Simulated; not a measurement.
Consider the ligand exchange at a W–C bond: `[CH3][W](=[NH])(=[NH])[OH]` + NH₃ → `[NH]=[W](=[NH])([NH2])[OH]` + CH₄.

Computed with an electronic-structure code on PBE0-D4/def2-TZVP structures; ΔE is electronic, products minus reactants. CCSD(T)/CBS adds triple-zeta CCSD(T) − MP2 to the extrapolated MP2 energy (def2 sets, frozen cores). This one scheme is used for every species. DFT in def2-TZVPP. Elements past krypton have def2 core potentials. For W outer-core shells are correlated without core-valence functions, which leaves a few kJ/mol of doubt a bond. Each species was taken in one conformer, which may not be the lowest.

```json
{"level": "r2SCAN0-D4", "ΔE (kJ/mol)": "-80.8"}
{"level": "r2SCAN", "ΔE (kJ/mol)": "-83.2"}
```

Task: What does CCSD(T)/CBS give? (Best estimate.)

Result: The calculation gave: -76.3 kJ/mol. The listed levels differ from it by -4.5, -6.9 kJ/mol.

Largest T1 diagnostic among the species: 0.020, so the coupled-cluster value is less sure than usual.

In def2-TZVPP, CCSD(T) changes the Hartree–Fock value by +7.1 kJ/mol (the triples alone add −0.6 kJ/mol) and MP2 changes it by +6.2 kJ/mol. At CCSD(T), def2-SVP lies −7.1 kJ/mol from the extrapolated value and def2-TZVPP −0.0 kJ/mol.

CCSD(T)/CBS has its own doubt, a few kJ/mol and more with outer-core shells, so smaller differences from it don't rank the levels.

Wall times of runs on species here (4 to 11 atoms): PBE0-D4/def2-TZVPP single point (4 runs), 0.25 to 5.5 s each; CCSD(T)/def2-TZVPP single point (4 runs), 0.55 s to 8.8 min each. They ran on 2 to 4 threads of various AMD EPYC, Arm Neoverse and Intel Xeon processors (where recorded). Some hosts were shared, and the program was a development build.
